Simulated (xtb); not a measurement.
H4Al2F2O4, singlet, at a GFN2-xTB geometry (such geometries of metal compounds can be far from the true shape); GFN1-xTB (xtb 6.7.1).

Here is a job for xtb.
```
$ xtb mol.xyz --gfn 1 --json

# file mol.xyz
12

Al     1.35802016     0.01634405    -0.02034823
Al    -1.35802016    -0.01634405     0.02034823
F     -0.01434739     1.19837546     0.00502590
O      2.07830970     0.01884421     1.43971609
H      2.36678436     0.01854016     2.33571943
O      2.09992097     0.03132440    -1.47436273
H      2.17978210     0.03621964    -2.41360397
F      0.01434739    -1.19837546    -0.00502590
O     -2.09992097    -0.03132440     1.47436273
H     -2.17978210    -0.03621964     2.41360397
O     -2.07830970    -0.01884421    -1.43971609
H     -2.36678436    -0.01854016    -2.33571943
```

Output, abridged:

```
   ID    Z sym.   atoms
    1   13 Al     1, 2
    2    9 F      3, 8
    3    8 O      4, 6, 9, 11
    4    1 H      5, 7, 10, 12

           -------------------------------------------------
          |                Calculation Setup                |
           -------------------------------------------------

           -------------------------------------------------
          |                 G F N 1 - x T B                 |
           -------------------------------------------------

          ...................................................
          :                      SETUP                      :
          :.................................................:
          :  # basis functions                  52          :
          :  # atomic orbitals                  50          :
          :  # shells                           26          :
          :  # electrons                        48          :
          :  # halogen bonds                     0          :
          :  max. iterations                   250          :
          :  Hamiltonian                  GFN1-xTB          :
          :  restarted?                      false          :
          :  GBSA solvation                  false          :
          :  PC potential                    false          :
          :  electronic temp.          300.0000000     K    :
          :  accuracy                    1.0000000          :
          :  -> integral cutoff          0.2500000E+02      :
          :  -> integral neglect         0.1000000E-07      :
          :  -> SCF convergence          0.1000000E-05 Eh   :
          :  -> wf. convergence          0.2000000E-04 e    :
          :  Broyden damping             0.4000000          :
          :  net charge                          0          :
          :  unpaired electrons                  0          :
          ...................................................

 iter      E             dE          RMSdq      gap      omega  full diag
   1    -34.3531333 -0.343531E+02  0.749E+00    6.81       0.0  T
   2    -34.3734393 -0.203060E-01  0.429E+00    6.15       1.0  T
   3    -34.3712742  0.216511E-02  0.744E-01    6.23       1.0  T
   4    -34.3748905 -0.361628E-02  0.736E-02    6.11       1.0  T
   5    -34.3749290 -0.385713E-04  0.175E-02    6.16       1.6  T
   6    -34.3749305 -0.148919E-05  0.115E-03    6.15      25.1  T
   7    -34.3749305 -0.231043E-07  0.705E-05    6.15     409.6  T
   8    -34.3749305 -0.901679E-11  0.373E-05    6.15     773.6  T

   *** convergence criteria satisfied after 8 iterations ***

         :::::::::::::::::::::::::::::::::::::::::::::::::::::
         ::                     SUMMARY                     ::
         :::::::::::::::::::::::::::::::::::::::::::::::::::::
         :: total energy             -34.213527540815 Eh    ::
         :: gradient norm              0.046744623503 Eh/a0 ::
         :: HOMO-LUMO gap              6.153339095871 eV    ::
         ::.................................................::
         :: SCC energy               -34.374930540478 Eh    ::
         :: -> electrostatic           0.227360197216 Eh    ::
         :: repulsion energy           0.165238342100 Eh    ::
         :: dispersion energy         -0.003835342436 Eh    ::
         :: halogen bond corr.         0.000000000000 Eh    ::
         :: add. restraining           0.000000000000 Eh    ::
         :: total charge              -0.000000000000 e     ::
         :::::::::::::::::::::::::::::::::::::::::::::::::::::

           -------------------------------------------------
          |                Property Printout                |
           -------------------------------------------------

    * Orbital Energies and Occupations

         #    Occupation            Energy/Eh            Energy/eV
      -------------------------------------------------------------
         1        2.0000           -0.8095310             -22.0285
       ...           ...                  ...                  ...
        12        2.0000           -0.5252854             -14.2937
        13        2.0000           -0.5246243             -14.2758
        14        2.0000           -0.5129817             -13.9589
        15        2.0000           -0.5028166             -13.6823
        16        2.0000           -0.4999544             -13.6045
        17        2.0000           -0.4914321             -13.3725
        18        2.0000           -0.4890638             -13.3081
        19        2.0000           -0.4844713             -13.1831
        20        2.0000           -0.4807112             -13.0808
        21        2.0000           -0.4806305             -13.0786
        22        2.0000           -0.4768272             -12.9751
        23        2.0000           -0.4759604             -12.9515
        24        2.0000           -0.4734363             -12.8829 (HOMO)
        25                         -0.2473053              -6.7295 (LUMO)
        26                         -0.1937660              -5.2726
        27                         -0.1067823              -2.9057
        28                         -0.1044180              -2.8414
        29                         -0.0950708              -2.5870
        30                         -0.0800087              -2.1771
        31                         -0.0091859              -0.2500
        32                         -0.0068763              -0.1871
        33                          0.0678890               1.8474
        34                          0.0803834               2.1873
        35                          0.0959123               2.6099
       ...                                ...                  ...
        50                          1.9279051              52.4610
      -------------------------------------------------------------
                  HL-Gap            0.2261311 Eh            6.1533 eV
             Fermi-level           -0.3603708 Eh           -9.8062 eV

  Mulliken/CM5 charges         n(s)   n(p)   n(d)
     1Al    0.79911  0.79285   0.512  1.107  0.582
     2Al    0.79911  0.79285   0.512  1.107  0.582
     3F    -0.31909 -0.29733   1.766  5.553  0.000
     4O    -0.60635 -0.79652   1.608  4.998  0.000
     5H     0.36458  0.54658   0.635  0.000  0.000
     6O    -0.60315 -0.79251   1.615  4.988  0.000
     7H     0.36490  0.54693   0.635  0.000  0.000
     8F    -0.31909 -0.29733   1.766  5.553  0.000
     9O    -0.60315 -0.79251   1.615  4.988  0.000
    10H     0.36490  0.54693   0.635  0.000  0.000
    11O    -0.60635 -0.79652   1.608  4.998  0.000
    12H     0.36458  0.54658   0.635  0.000  0.000

Wiberg/Mayer (AO) data.
largest (>0.10) Wiberg bond orders for each atom

 ---------------------------------------------------------------------------
     #   Z sym  total        # sym  WBO       # sym  WBO       # sym  WBO
 ---------------------------------------------------------------------------
     1  13 Al   3.653 --     6 O    1.211     4 O    1.209     8 F    0.547
                             3 F    0.547
     2  13 Al   3.653 --     9 O    1.211    11 O    1.209     3 F    0.547
                             8 F    0.547
     3   9 F    1.212 --     2 Al   0.547     1 Al   0.547
     4   8 O    2.096 --     1 Al   1.209     5 H    0.825
     5   1 H    0.865 --     4 O    0.825
     6   8 O    2.100 --     1 Al   1.211     7 H    0.825
     7   1 H    0.866 --     6 O    0.825
     8   9 F    1.212 --     1 Al   0.547     2 Al   0.547
     9   8 O    2.100 --     2 Al   1.211    10 H    0.825
    10   1 H    0.866 --     9 O    0.825
    11   8 O    2.096 --     2 Al   1.209    12 H    0.825
    12   1 H    0.865 --    11 O    0.825
 ---------------------------------------------------------------------------

Topologies differ in total number of bonds
Writing topology from bond orders to xtbtopo.mol

 dipole moment from electron density (au)
     X       Y       Z
  -0.0000   0.0000  -0.0000  total (Debye):    0.000

           -------------------------------------------------
          | TOTAL ENERGY              -34.213527540815 Eh   |
          | GRADIENT NORM               0.046744623503 Eh/α |
          | HOMO-LUMO GAP               6.153339095871 eV   |
           -------------------------------------------------

normal termination of xtb
```
